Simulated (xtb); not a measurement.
xtb input (GFN2-xTB):

```bash
xtb mol.xyz --gfn 2 --sp --chrg 0 --uhf 2
```
mol.xyz:
```
1

S      0.00000000     0.00000000     0.00000000
```

Output:

```
-----------------------------------------------------------
     |                   =====================                   |
     |                           x T B                           |
     |                   =====================                   |
     |                         S. Grimme                         |
     |          Mulliken Center for Theoretical Chemistry        |
     |                    University of Bonn                     |
      -----------------------------------------------------------

   xtb is free software: you can redistribute it and/or modify it under
   the terms of the GNU Lesser General Public License as published by
   the Free Software Foundation, either version 3 of the License, or
   (at your option) any later version.

   xtb is distributed in the hope that it will be useful,
   but WITHOUT ANY WARRANTY; without even the implied warranty of
   MERCHANTABILITY or FITNESS FOR A PARTICULAR PURPOSE.  See the
   GNU Lesser General Public License for more details.

   Cite this work as:
   * C. Bannwarth, E. Caldeweyher, S. Ehlert, A. Hansen, P. Pracht,
     J. Seibert, S. Spicher, S. Grimme, WIREs Comput. Mol. Sci., 2020, 11,
     e01493. DOI: 10.1002/wcms.1493

   for GFN2-xTB:
   * C. Bannwarth, S. Ehlert and S. Grimme., J. Chem. Theory Comput., 2019,
     15, 1652-1671. DOI: 10.1021/acs.jctc.8b01176
   for GFN1-xTB:
   * S. Grimme, C. Bannwarth, P. Shushkov, J. Chem. Theory Comput., 2017,
     13, 1989-2009. DOI: 10.1021/acs.jctc.7b00118
   for GFN0-xTB:
   * P. Pracht, E. Caldeweyher, S. Ehlert, S. Grimme, ChemRxiv, 2019, preprint.
     DOI: 10.26434/chemrxiv.8326202.v1
   for GFN-FF:
   * S. Spicher and S. Grimme, Angew. Chem. Int. Ed., 2020, 59, 15665-15673.
     DOI: 10.1002/anie.202004239

   for ALPB and GBSA implicit solvation:
   * S. Ehlert, M. Stahn, S. Spicher, S. Grimme, J. Chem. Theory Comput.,
     2021, 17, 4250-4261. DOI: 10.1021/acs.jctc.1c00471

   for ddCOSMO and CPCM-X implicit solvation:
   * M. Stahn, S. Ehlert, S. Grimme, J. Phys. Chem. A,
     2023, XX, XXXX-XXXX. DOI: 10.1021/acs.jpca.3c04382

   for DFT-D4:
   * E. Caldeweyher, C. Bannwarth and S. Grimme, J. Chem. Phys., 2017,
     147, 034112. DOI: 10.1063/1.4993215
   * E. Caldeweyher, S. Ehlert, A. Hansen, H. Neugebauer, S. Spicher,
     C. Bannwarth and S. Grimme, J. Chem. Phys., 2019, 150, 154122.
     DOI: 10.1063/1.5090222
   * E. Caldeweyher, J.-M. Mewes, S. Ehlert and S. Grimme, Phys. Chem. Chem. Phys.
     2020, 22, 8499-8512. DOI: 10.1039/D0CP00502A

   for sTDA-xTB:
   * S. Grimme and C. Bannwarth, J. Chem. Phys., 2016, 145, 054103.
     DOI: 10.1063/1.4959605

   in the mass-spec context:
   * V. Asgeirsson, C. Bauer and S. Grimme, Chem. Sci., 2017, 8, 4879.
     DOI: 10.1039/c7sc00601b
   * J. Koopman and S. Grimme, ACS Omega 2019, 4, 12, 15120-15133.
     DOI: 10.1021/acsomega.9b02011

   for metadynamics refer to:
   * S. Grimme, J. Chem. Theory Comput., 2019, 155, 2847-2862
     DOI: 10.1021/acs.jctc.9b00143

   for SPH calculations refer to:
   * S. Spicher and S. Grimme, J. Chem. Theory Comput., 2021, 17, 1701-1714
     DOI: 10.1021/acs.jctc.0c01306

   for ONIOM refer to:
   * C. Plett, A. Katbashev, S. Ehlert, S. Grimme, M. Bursch,
     Phys. Chem. Chem. Phys., 2023, 25, 17860-17868. DOI: 10.1039/D3CP02178E

   for DIPRO refer to:
   * J. Kohn, N. Gildemeister, S. Grimme, D. Fazzi, A. Hansen,
     J. Chem. Phys., 2023, just accepted.

   for PTB refer to:
   * S. Grimme, M. Mueller, A. Hansen, J. Chem. Phys., 2023, 158, 124111.
     DOI: 10.1063/5.0137838

   with help from (in alphabetical order)
   P. Atkinson, C. Bannwarth, F. Bohle, G. Brandenburg, E. Caldeweyher
   M. Checinski, S. Dohm, S. Ehlert, S. Ehrlich, I. Gerasimov, C. Hölzer
   A. Katbashev, J. Kohn, J. Koopman, C. Lavigne, S. Lehtola, F. März, M. Müller,
   F. Musil, H. Neugebauer, J. Pisarek, C. Plett, P. Pracht, F. Pultar,
   J. Seibert, P. Shushkov, S. Spicher, M. Stahn, M. Steiner, T. Strunk,
   J. Stückrath, T. Rose, and J. Unsleber

   ID    Z sym.   atoms
    1   16 S      1

           -------------------------------------------------
          |                Calculation Setup                |
           -------------------------------------------------

           -------------------------------------------------
          |                 G F N 2 - x T B                 |
           -------------------------------------------------

        Reference                      10.1021/acs.jctc.8b01176
      * Hamiltonian:
        H0-scaling (s, p, d)           1.850000    2.230000    2.230000
        zeta-weighting                 0.500000
      * Dispersion:
        s8                             2.700000
        a1                             0.520000
        a2                             5.000000
        s9                             5.000000
      * Repulsion:
        kExp                           1.500000    1.000000
        rExp                           1.000000
      * Coulomb:
        alpha                          2.000000
        third order                    shell-resolved
        anisotropic                    true
        a3                             3.000000
        a5                             4.000000
        cn-shift                       1.200000
        cn-exp                         4.000000
        max-rad                        5.000000

          ...................................................
          :                      SETUP                      :
          :.................................................:
          :  # basis functions                  10          :
          :  # atomic orbitals                   9          :
          :  # shells                            3          :
          :  # electrons                         6          :
          :  max. iterations                   250          :
          :  Hamiltonian                  GFN2-xTB          :
          :  restarted?                      false          :
          :  GBSA solvation                  false          :
          :  PC potential                    false          :
          :  electronic temp.          300.0000000     K    :
          :  accuracy                    1.0000000          :
          :  -> integral cutoff          0.2500000E+02      :
          :  -> integral neglect         0.1000000E-07      :
          :  -> SCF convergence          0.1000000E-05 Eh   :
          :  -> wf. convergence          0.1000000E-03 e    :
          :  Broyden damping             0.4000000          :
          :  net charge                          0          :
          :  unpaired electrons                  2          :
          ...................................................

 iter      E             dE          RMSdq      gap      omega  full diag
   1     -3.1464569 -0.314646E+01  0.794E-14   10.96      11.0  T
   2     -3.1464569  0.710543E-14  0.566E-13   10.96      11.0  T
   3     -3.1464569 -0.119904E-13  0.160E-12   10.96      11.0  T

   *** convergence criteria satisfied after 3 iterations ***

         #    Occupation            Energy/Eh            Energy/eV
      -------------------------------------------------------------
         1        2.0000           -0.7360762             -20.0297
         2        1.3333           -0.4181226             -11.3777
         3        1.3333           -0.4181226             -11.3777
         4        1.3333           -0.4181226             -11.3777 (HOMO)
         5                         -0.0154451              -0.4203 (LUMO)
         6                         -0.0154451              -0.4203
         7                         -0.0154451              -0.4203
         8                         -0.0154451              -0.4203
         9                         -0.0154451              -0.4203
      -------------------------------------------------------------
                  HL-Gap            0.4026775 Eh           10.9574 eV
             Fermi-level           -0.3177825 Eh           -8.6473 eV

 transition dipole moment (au) for excitation:           3           4
     X       Y       Z
  -0.0000  -0.0000   0.0000  total (au/Debye):    0.000   0.000
 dE (eV)             :    0.000
 oscillator strength :  0.17624E-47

 SCC (total)                   0 d,  0 h,  0 min,  0.001 sec
 SCC setup                      ...        0 min,  0.000 sec (  6.479%)
 Dispersion                     ...        0 min,  0.000 sec (  1.441%)
 classical contributions        ...        0 min,  0.000 sec (  0.338%)
 integral evaluation            ...        0 min,  0.000 sec ( 19.439%)
 iterations                     ...        0 min,  0.001 sec ( 50.342%)
 molecular gradient             ...        0 min,  0.000 sec (  3.198%)
 printout                       ...        0 min,  0.000 sec ( 18.067%)

         :::::::::::::::::::::::::::::::::::::::::::::::::::::
         ::                     SUMMARY                     ::
         :::::::::::::::::::::::::::::::::::::::::::::::::::::
         :: total energy              -3.146456870402 Eh    ::
         :: gradient norm              0.000000000000 Eh/a0 ::
         :: HOMO-LUMO gap             10.957412000000 eV    ::
         ::.................................................::
         :: SCC energy                -3.146456870402 Eh    ::
         :: -> isotropic ES            0.000000000000 Eh    ::
         :: -> anisotropic ES          0.000000000000 Eh    ::
         :: -> anisotropic XC          0.000000000000 Eh    ::
         :: -> dispersion              0.000000000000 Eh    ::
         :: repulsion energy           0.000000000000 Eh    ::
         :: add. restraining           0.000000000000 Eh    ::
         :: total charge              -0.000000000000 e     ::
         :::::::::::::::::::::::::::::::::::::::::::::::::::::

           -------------------------------------------------
          |                Property Printout                |
           -------------------------------------------------

    * Orbital Energies and Occupations

         #    Occupation            Energy/Eh            Energy/eV
      -------------------------------------------------------------
         1        2.0000           -0.7360762             -20.0297
         2        1.3333           -0.4181226             -11.3777
         3        1.3333           -0.4181226             -11.3777
         4        1.3333           -0.4181226             -11.3777 (HOMO)
         5                         -0.0154451              -0.4203 (LUMO)
         6                         -0.0154451              -0.4203
         7                         -0.0154451              -0.4203
         8                         -0.0154451              -0.4203
         9                         -0.0154451              -0.4203
      -------------------------------------------------------------
                  HL-Gap            0.4026775 Eh           10.9574 eV
             Fermi-level           -0.3177825 Eh           -8.6473 eV

     #   Z          covCN         q      C6AA      α(0)
     1  16 S        0.000    -0.000   134.607    19.614

 Mol. C6AA /au·bohr⁶  :        134.607426
 Mol. C8AA /au·bohr⁸  :       6594.579309
 Mol. α(0) /au        :         19.614201

Wiberg/Mayer (AO) data.
largest (>0.10) Wiberg bond orders for each atom

 ---------------------------------------------------------------------------
     #   Z sym  total        # sym  WBO       # sym  WBO       # sym  WBO
 ---------------------------------------------------------------------------
     1  16 S    0.000
 ---------------------------------------------------------------------------

molecular dipole:
                 x           y           z       tot (Debye)
 q only:        0.000       0.000       0.000
   full:        0.000      -0.000       0.000       0.000
Note: The following floating-point exceptions are signalling: IEEE_DENORMAL
normal termination of xtb
molecular quadrupole (traceless):
                xx          xy          yy          xz          yz          zz
 q only:        0.000       0.000       0.000       0.000       0.000       0.000
  q+dip:        0.000       0.000       0.000       0.000       0.000       0.000
   full:       -0.000      -0.000      -0.000       0.000      -0.000       0.000

           -------------------------------------------------
          | TOTAL ENERGY               -3.146456870402 Eh   |
          | GRADIENT NORM               0.000000000000 Eh/α |
          | HOMO-LUMO GAP              10.957412000000 eV   |
           -------------------------------------------------

------------------------------------------------------------------------
------------------------------------------------------------------------
 total:
 SCF:
```
